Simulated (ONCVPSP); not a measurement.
How hard is this At (Z = 85) ONCV potential?

ONCVPSP 4.0.1 input, shortened (lines: element, Z, core and valence counts, functional; n l f; lmax; l rc ep ncon nbas qcut; lloc lpopt rc5 dvloc0; l nproj debl; icmod fcfact rcfact), PBE, scalar-relativistic:

```
  At 85.00   10    5        4      upf
    1    0    2.00
    2    0    2.00
    2    1    6.00
    3    0    2.00
    3    1    6.00
    3    2   10.00
    4    0    2.00
    4    1    6.00
    4    2   10.00
    4    3   14.00
    5    0    2.00
    5    1    6.00
    5    2   10.00
    6    0    1.75
    6    1    5.25
    2
    0    1.50    0.00    4    8    7.40
    1    1.20    0.00    5   10   13.20
    2    1.10    0.00    3    6    9.60
    4    3    1.05    0.00
    0    2    2.20
    1    2    0.70
    2    2    2.70
    3    2.00    1.40
```

**Question.** For each optimised wave give the share of its norm inside rc, the residual kinetic energy above qcut (Ha) and the cutoffs (Ha) for errors of 10, 1, 0.1 and 0.01 mHa per electron.

**Answer.**

```
         wave  norm inside rc  residual KE  10 mHa  1 mHa  0.1 mHa  0.01 mHa
           5s           0.991      3.1e-05     9.5   19.2     24.6      64.0
           6s           0.238      3.0e-04    12.4   23.8     46.1     102.1
           5p           0.855      1.4e-06    51.7   63.7     73.3      80.4
           6p           0.044      2.6e-07    40.4   55.9     67.2      76.2
           5d           0.532      1.1e-04    23.4   28.6     47.7     124.7
d projector 2           0.104      4.9e-05    22.4   28.0     35.1     119.7
```

The occupied waves need 64 Ha and 73 Ha for 1 and 0.1 mHa.

Cost: the ONCVPSP run behind this needed 4.2 s of wall time on one thread (processor not recorded).
